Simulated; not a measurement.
A set of 12 reactions (isomerisation), with CCSD(T)/CBS values in kJ/mol:

```tsv
reaction	ΔE
`[CH]1=NC[O][InH]1` → `OC1=[CH][InH][NH]1`	45.3
`[SiH3]CN[SiH2]Cl` → `CN[SiH]([SiH3])Cl`	-11.7
`CB(N)[SiH3]` → `CB[SiH2]N`	105.4
`O[SiH2]C[Si](O)(Cl)Cl` → `O[Si@H](Cl)C[Si@H](O)Cl`	-4.8
`FC(F)O[SiH3]` → `OC(F)(F)[SiH3]`	112.8
`CC(C)CCC(C)C` → `CCCC(CC)CC`	11.5
`C[SiH2][GeH2][PH2]` → `[CH3][GeH]([SiH3])[PH2]`	7.8
`N#CC[SiH3]` → `N=C=C[SiH3]`	87.4
`C=C[SiH2][SiH2]O` → `C=C[SiH2]O[SiH3]`	-118.6
`NB([SiH3])C[SiH3]` → `C[SiH]([SiH3])BN`	7.8
`[CH3][SnH]([CH3])[SiH3]` → `C[CH]([SiH3])[SnH3]`	69.4
`C[O][SbH][NH2]` → `[NH2][SbH][CH2]O`	54.2
```

Calculated with an electronic-structure code (gas phase, PBE0-D4/def2-TZVP geometries, no zero-point term in ΔE). CCSD(T)/CBS is the MP2 limit (def2-TZVPP, def2-QZVPP) plus CCSD(T) − MP2 in def2-TZVPP, frozen cores. Functionals use def2-TZVPP. B3LYP here is the variant with VWN-RPA as its local correlation; programs differ in this. def2 core potentials past Kr. For Ge, In, Sb, Sn outer-core shells are correlated without core-valence functions, which leaves a few kJ/mol of doubt a bond. Scalar relativity is left out up to krypton. Each species was taken in one conformer, which may not be the lowest.

Problem. Give the mean, mean absolute and largest difference (level minus CCSD(T)/CBS, kJ/mol) for: PBE-D4, PBE0-D4, B3LYP-D4, ωB97X-V, B2PLYP, PBE0, B3LYP, SCS-MP2/def2-TZVPP, CCSD/def2-TZVPP, CCSD(T)/def2-TZVPP, HF/def2-QZVPP, SCS-MP2/def2-QZVPP, HF/CBS(def2), MP2/CBS(def2). (An estimate is asked.)

Solution. The calculation gave: 
```json
{"level": "PBE-D4", "mean": "-2.2", "mean absolute": "9.7", "largest": "-30.8"}
{"level": "PBE0-D4", "mean": "-2.6", "mean absolute": "7.2", "largest": "-21.9"}
{"level": "B3LYP-D4", "mean": "-0.9", "mean absolute": "4.2", "largest": "-20.1"}
{"level": "ωB97X-V", "mean": "-0.6", "mean absolute": "2.7", "largest": "-8.3"}
{"level": "B2PLYP", "mean": "0.6", "mean absolute": "2.5", "largest": "-7.0"}
{"level": "PBE0", "mean": "-2.2", "mean absolute": "7.2", "largest": "-21.8"}
{"level": "B3LYP", "mean": "-0.3", "mean absolute": "4.2", "largest": "-19.9"}
{"level": "SCS-MP2/def2-TZVPP", "mean": "1.6", "mean absolute": "5.2", "largest": "14.2"}
{"level": "CCSD/def2-TZVPP", "mean": "0.5", "mean absolute": "3.0", "largest": "8.2"}
{"level": "CCSD(T)/def2-TZVPP", "mean": "0.5", "mean absolute": "2.4", "largest": "-6.5"}
{"level": "HF/def2-QZVPP", "mean": "0.6", "mean absolute": "9.4", "largest": "-28.9"}
{"level": "SCS-MP2/def2-QZVPP", "mean": "1.3", "mean absolute": "4.9", "largest": "11.6"}
{"level": "HF/CBS(def2)", "mean": "0.6", "mean absolute": "9.5", "largest": "-29.3"}
{"level": "MP2/CBS(def2)", "mean": "0.4", "mean absolute": "3.7", "largest": "-12.2"}
```

The largest T1 diagnostic in the set is 0.019, for `[CH]1=NC[O][InH]1` (customary mark 0.02).

CCSD(T)/CBS is a level of theory with its own doubt, and the functionals carry their triple-zeta basis error, so these figures describe this set and don't rank the functionals.

Wall times of runs on species here (9 to 26 atoms): PBE-D4/def2-TZVPP single point (24 runs), 1.6 to 11 s each on 2 to 6 threads, plus one NVIDIA H100 GPU for 6 of the runs; PBE0-D4/def2-TZVPP single point (24 runs), 1.8 to 17 s each on 2 to 6 threads, plus one NVIDIA H100 GPU for 6 of the runs; wB97X-V/def2-TZVPP single point (24 runs), 2.2 to 39 s each on 2 to 6 threads, plus one NVIDIA H100 GPU for 6 of the runs; MP2/def2-QZVPP single point (24 runs), 3.5 s to 2 min each on 2 to 6 threads, plus one NVIDIA H100 GPU for 6 of the runs; CCSD(T)/def2-TZVPP single point (24 runs), 3.9 s to 16 min each on 2 to 6 threads, plus one NVIDIA H100 GPU for 6 of the runs; PBE0-D4/def2-TZVP vibrational analysis (7 runs), 93 s to 6.6 min each on 2 to 4 threads. They ran on various AMD EPYC, Arm Neoverse and Intel Xeon processors (where recorded). Some hosts and some GPUs were shared, so the times are rough. The program was a development build.
